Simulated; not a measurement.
One change: `C#C[SiH](O)F` becomes `C[SiH2][SiH](O)F`.

PBE0-D4/def2-TZVP geometries, multiplicity 1. Each molecule was computed in one conformer, which needn't be the lowest.

| property | `C#C[SiH](O)F` |
| --- | --- |
| HOMO–LUMO gap (ωB97M-V/def2-TZVPP) / eV | 12.44 |
| HOMO energy (PBE/def2-TZVPP) / eV | -7.44 |
| HOMO energy (B3LYP/def2-TZVPP) / eV | -8.46 |
| LUMO energy (B3LYP/def2-TZVPP) / eV | -0.77 |
| size of the dipole moment (PBE/def2-TZVPP) / D | 2.17 |
| HOMO energy (ωB97M-V/def2-TZVPP) / eV | -11.01 |

Q: Give the same properties after the change, and the shifts. (An estimate is asked.)

A: The calculation gave: 
```
                                      property  `C[SiH2][SiH](O)F`  shift
       HOMO–LUMO gap (ωB97M-V/def2-TZVPP) / eV               11.45  -0.99
             HOMO energy (PBE/def2-TZVPP) / eV               -6.74   0.70
           HOMO energy (B3LYP/def2-TZVPP) / eV               -7.79   0.67
           LUMO energy (B3LYP/def2-TZVPP) / eV               -0.45   0.32
size of the dipole moment (PBE/def2-TZVPP) / D                1.05  -1.12
         HOMO energy (ωB97M-V/def2-TZVPP) / eV              -10.04   0.97
```

With PBE0 the HOMO rises by 0.76 eV and the LUMO rises by 0.32 eV, so the gap narrows by about 0.44 eV. PBE moves the HOMO by 0.70 eV and ωB97M-V by 0.97 eV. The zero-point energy changes by 90.7 kJ/mol with +12 modes. Dipoles are sizes alone; their direction can turn.

B3LYP here is the variant with VWN-RPA as its local correlation; programs differ in this.

Wall-clock times of runs on species here (8 to 12 atoms): PBE0-D4/def2-TZVPP single point (2 runs), 3.4 to 6 s each; B97M-V/def2-TZVPP single point (2 runs), 11 to 17 s each; wB97M-V/def2-TZVPP single point (2 runs), 14 to 22 s each; PBE0-D4/def2-TZVP relaxation (2 runs), 39 to 51 s each; PBE0-D4/def2-TZVP vibrational analysis (2 runs), 2.5 to 4.6 min each. They ran on 2 to 4 threads of Arm Neoverse N1 or Arm Neoverse V1. The hosts were shared with other jobs. The program was a development build.
